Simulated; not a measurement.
Two structures of C$_{3}$H$_{15}$NOSi, singlet, reached by relaxing down either side of one saddle point (PBE0-D4/def2-TZVP). Energies are electronic, without zero-point energy. Program: an electronic-structure code. Basis: def2-TZVPP and def2-QZVPP. Cores are frozen in the correlated methods. Extrapolation: Hartree–Fock as exp(−7.88 √X), correlation as X^−2.97. First:

```xyz
21
angstrom
Si -0.6491 -0.8181 0.2967
H 0.7456 -1.2286 0.6861
C -0.7638 -0.8156 -1.5629
C -0.9550 0.8969 0.9835
C -1.8146 -2.0610 1.0749
H 2.2071 1.6139 -0.8120
N 1.7513 1.7379 -1.7129
H 2.0552 0.0494 1.0225
O 2.6627 0.7934 1.1203
H -0.5119 -1.7925 -1.9829
H -1.7765 -0.5594 -1.8877
H -0.0712 -0.0668 -1.9595
H -1.9742 1.2229 0.7579
H -0.2664 1.6122 0.5279
H -0.8292 0.9286 2.0691
H -1.6155 -3.0709 0.7078
H -2.8536 -1.8173 0.8354
H -1.7156 -2.0731 2.1632
H 1.5684 2.7275 -1.8261
H 2.4259 1.4837 -2.4243
H 2.3805 1.2369 1.9233
```

Second:

| atom | x (Å) | y (Å) | z (Å) |
| --- | --- | --- | --- |
| Si1 | -0.5117 | -0.0286 | -0.6192 |
| H2 | 0.8891 | -0.5125 | 3.7331 |
| C3 | -1.8680 | -0.1509 | -1.9074 |
| C4 | -1.0086 | 1.1799 | 0.7120 |
| C5 | -0.1323 | -1.7172 | 0.0727 |
| H6 | 2.1333 | 0.4996 | 0.2741 |
| N7 | 0.9976 | 0.5765 | -1.2871 |
| H8 | 1.3142 | -0.3300 | 3.1436 |
| O9 | 2.5869 | 0.3378 | 1.1251 |
| H10 | -1.5874 | -0.8306 | -2.7169 |
| H11 | -2.7947 | -0.5280 | -1.4647 |
| H12 | -2.0862 | 0.8249 | -2.3504 |
| H13 | -1.9321 | 0.8617 | 1.2028 |
| H14 | -1.1824 | 2.1791 | 0.3020 |
| H15 | -0.2253 | 1.2500 | 1.4702 |
| H16 | 0.1842 | -2.4088 | -0.7135 |
| H17 | -1.0159 | -2.1474 | 0.5516 |
| H18 | 0.6656 | -1.6570 | 0.8164 |
| H19 | 0.9761 | 1.5158 | -1.6613 |
| H20 | 1.4600 | -0.0222 | -1.9588 |
| H21 | 3.1375 | 1.1079 | 1.2762 |

(1) Which bonds change from the first to the second?

(2) Give the saddle point's structure and its height above each. (To be estimated.)

No T1 diagnostic of these runs exceeds 0.011.

## Answers

(1) C₃H₁₀Si (C[SiH](C)C) + H₂O + NH₃ → C₃H₁₁NSi (C[Si](C)(C)N) + H₂O + H₂; bonds formed: Si1–N7, H2–H8, H6–O9; bonds broken: Si1–H2, H6–N7, H8–O9.

(2) The calculation gives: 41.29 kcal/mol above the first and 50.48 kcal/mol above the second (CCSD(T) at an estimated basis limit (MP2 extrapolated from triple and quadruple zeta, plus CCSD(T) − MP2 in triple zeta)).
```
atom    x (Å)    y (Å)    z (Å)
 Si1  -0.3570  -0.2206  -0.0786
  H2   0.9568  -0.3990   1.3897
  C3  -1.4136  -0.0129  -1.6543
  C4  -1.0451   1.1054   1.0529
  C5  -0.5643  -2.0429   0.3110
  H6   1.8923   0.8412  -0.1668
  N7   1.2547   0.2585  -0.9170
  H8   1.6929   0.2828   1.3817
  O9   2.5479   1.1053   1.0213
 H10  -1.1071  -0.6902  -2.4591
 H11  -2.4616  -0.2371  -1.4314
 H12  -1.3870   1.0092  -2.0494
 H13  -2.0264   1.4538   0.7205
 H14  -0.3693   1.9654   1.0737
 H15  -1.1174   0.7330   2.0762
 H16   0.3026  -2.6077  -0.0445
 H17  -1.4554  -2.4584  -0.1676
 H18  -0.6200  -2.2003   1.3889
 H19   1.1004   0.7519  -1.7902
 H20   1.7984  -0.5736  -1.1283
 H21   2.3782   1.9364   1.4715
```

For scale, one of the runs: CCSD(T)/def2-TZVPP, 407 basis functions, launched by `dft run in.yaml --threads 4 --pin off --events-out ev --progress --plain --max-ram 66560MiB --backend cuda --devices 0, --max-vram 37GiB`. Hardware: 4 CPU threads of an AMD EPYC 7R13 and a share of one NVIDIA H100, shared host. Wall time 33 s; peak host memory 0.88 GiB.
